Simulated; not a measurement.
Consider the ligand exchange at a Zn–N bond: `[CH3][Zn][N]([SiH3])[SiH3]` + `[SiH3]S` → `[CH3][Zn][S][SiH3]` + `[SiH3]N[SiH3]`.

Program: an electronic-structure code. Geometries: PBE0-D4/def2-TZVP. ΔE: electronic, gas phase. CBS: MP2 limit from def2 TZ/QZ plus the TZ coupled-cluster correction, frozen cores. This one scheme is used for every species. Functionals use def2-TZVPP. Scalar relativity is left out up to krypton. One conformer a species, not always the lowest.

```tsv
level	ΔE (kcal/mol)
BHLYP-D4	-15.2
CCSD/def2-SVP	-11.3
```

**Question.** What does CCSD(T)/CBS give? (An estimate is asked.)

**Answer.** Computed: -14.1 kcal/mol. The listed levels differ from it by -1.1, 2.8 kcal/mol.

Largest T1 diagnostic among the species: 0.014.

From r2SCAN to r2SCAN0 (25 % exact exchange), in def2-TZVPP and without D4, ΔE moves by −1.0 kcal/mol. The D4 term adds +1.0 kcal/mol with B3LYP and +0.6 kcal/mol with PBE0; it sums over pairs of atoms, weighted by their polarisabilities, and B3LYP, whose exchange is more repulsive, gets the larger term.

B3LYP here is the variant with VWN-RPA as its local correlation; programs differ in this.

CCSD(T)/CBS has its own doubt, a few kJ/mol, so smaller differences from it don't rank the levels.

Wall times of runs on species here (6 to 14 atoms): CCSD(T)/def2-SVP single point (2 runs), 0.45 to 3.7 s each on 2 threads; PBE0-D4/def2-TZVP vibrational analysis (4 runs), 28 s to 2.8 min each on 2 to 4 threads, plus one NVIDIA H100 GPU for one of the runs. They ran on AMD EPYC 7R13 or Intel Xeon Platinum 8488C (where recorded). Some hosts and some GPUs were shared, and the program was a development build.
